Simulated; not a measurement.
Isomers of CH$_{6}$Si$_{2}$Te, relaxed with PBE0-D4/def2-TZVP; electronic energies, one conformer each and not always the lowest. Functionals use def2-TZVPP; CBS adds triple-zeta CCSD(T) − MP2 to the MP2 limit of def2-TZVPP and def2-QZVPP.

Elements past krypton have def2 core potentials. Outer-core shells of Te are correlated without core-valence functions. Spin–orbit coupling is left out.

(1) Order them by energy at frozen-core CCSD(T)/CBS, lowest first. (Estimate.)
A. `C1[SiH2][SiH2][Te]1`
B. `C[SiH]1[SiH2][Te]1`
C. `[SiH3]C1[SiH2][Te]1`

(2) How do HF/CBS(def2), PBE0-D4, B3LYP-D4, r2SCAN-D4 place them (kcal/mol, against `C[SiH]1[SiH2][Te]1`)? (Best estimate.)

Answers

(1) B (0.0 kcal/mol), A (15.7 kcal/mol), C (23.7 kcal/mol).

(2) The program gave:
```
               isomer  HF/CBS(def2)  PBE0-D4  B3LYP-D4  r2SCAN-D4
`[SiH3]C1[SiH2][Te]1`          23.0     28.5      24.0       27.2
`C1[SiH2][SiH2][Te]1`          15.6     17.4      15.7       18.6
```

B3LYP here is the variant with VWN-RPA as its local correlation; programs differ in this.

Wall times of runs on species here (10 atoms): PBE0-D4/def2-TZVPP single point (3 runs), 3.1 to 3.3 s each; CCSD(T)/def2-TZVPP single point (3 runs), 2.4 to 2.8 min each. They ran on 4 threads of Arm Neoverse V2. The hosts were shared, so the times are rough. The program was a development build.
